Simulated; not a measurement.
Ta(NSiMe3)(OH)3 (C3H12NO3SiTa). Total charge 0; singlet. Geometry PBE0-D4/def2-SVP, basis def2-TZVP.

```xyz
21

Ta    1.320    0.644    2.096
N     0.391    0.194    0.644
Si   -0.501   -0.243   -0.787
C     0.325   -1.727   -1.596
C    -0.504    1.213   -1.977
C    -2.267   -0.679   -0.307
H     0.360   -2.581   -0.901
H    -0.219   -2.047   -2.500
H     1.359   -1.488   -1.891
H    -1.042    0.970   -2.908
H    -0.993    2.090   -1.524
H     0.525    1.501   -2.244
H    -2.286   -1.536    0.385
H    -2.756    0.171    0.195
H    -2.869   -0.944   -1.191
O     3.157    0.200    1.809
H     3.647   -0.191    1.083
O     0.630   -0.328    3.591
H    -0.072   -0.972    3.706
O     1.131    2.524    2.385
H     0.665    3.229    1.930
```

| run | HOMO (eV) | LUMO (eV) |
| --- | --- | --- |
| A | -8.70 | 0.56 |
| B | -6.35 | -0.54 |
| C | -7.35 | -0.12 |
| D | -6.08 | -0.84 |

In the def2 sets Ta takes a core potential; there is no spin–orbit coupling.

**Question.** The runs used CAM-B3LYP, PBE, PBE0, r2SCAN. Estimate which is which.

**Answer.** A CAM-B3LYP (range-separated); B r2SCAN (0 % exact exchange); C PBE0 (25 % exact exchange); D PBE (0 % exact exchange). Exact exchange lowers occupied and raises empty levels; among semilocal functionals meta-GGAs tend to open the gap a little, and such runs are hard to tell apart. The gap grows from 5.24 eV (PBE) to 9.25 eV (CAM-B3LYP).

Cost: 4 timed runs behind this (inputs of 21 atoms) took 9.1 to 15 s of wall time each, on 4 threads of Arm Neoverse V1. Of these: PBE0-D4/def2-TZVP single point, 15 s. Launch command: `dft run in.yaml --threads 4 --pin off --events-out ev --progress --plain --max-ram 6963MiB`. The hosts were shared, and the program was a development build.
